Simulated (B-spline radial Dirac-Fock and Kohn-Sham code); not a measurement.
Level of theory: Dirac-Fock ΔSCF + Breit + QED; a radial atomic solver. Free neutral atoms.

Question: Order these X-ray lines by photon energy, lowest first.
A. Lr Mβ
B. Xe Lβ15
C. No Mα1
D. Xe Lγ1
E. Gd Lη
F. Ba Lβ7

Answer: C (4119.5 eV), A (4498.2 eV), B (4718.6 eV), D (5039.1 eV), F (5214.5 eV), E (6044.3 eV).

Values without a named source are computed, but for edge energies of neutral atoms, which are taken from tables.
